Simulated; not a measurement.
Values are calculated unless marked as measured or tabulated.
Neutral tungsten, configuration [Xe] 4f14 5d(up 3.5, down 0.5) 6s2 (fractional occupations, a model configuration). Code: a radial shooting solver on a logarithmic mesh with Libxc functionals. Model: scalar-relativistic Kohn-Sham, r2SCAN, spin-polarised, spherical densities, finite nucleus; meta-GGA in the generalised Kohn-Sham scheme; Fermi nuclear charge, rms radius 5.3658 fm.

Unscreened Slater integrals over Kohn-Sham orbitals (cm^-1). They are taken over the spin-up orbitals.

| integral | value |
|---|---|
| F0(5d,5d) | 99403 |
| F2(5d,5d) | 49757 |
| F4(5d,5d) | 32236 |
| F0(5d,6s) | 74590 |
| G2(5d,6s) | 22018 |
| F0(5d,4f) | 131890 |
| F2(5d,4f) | 28247 |
| F4(5d,4f) | 12978 |
| G1(5d,4f) | 10807 |
| G3(5d,4f) | 9258.0 |
| G5(5d,4f) | 7173.0 |
| F0(6s,6s) | 64425 |
| F0(6s,4f) | 85170 |
| G3(6s,4f) | 2455.1 |
| F0(4f,4f) | 333000 |
| F2(4f,4f) | 160700 |
| F4(4f,4f) | 101340 |
| F6(4f,4f) | 73059 |

Derived for the open shells (J is the average intra-shell exchange parameter used in DFT+U). 5d: Racah B = F2/49 - 5 F4/441 = 650.0 cm^-1, C = 35 F4/441 = 2558 cm^-1, C/B = 3.94, F4/F2 = 0.648, J = (F2 + F4)/14 = 5857 cm^-1.

The calculation behind this took 0.26 s on one thread (processor not recorded).
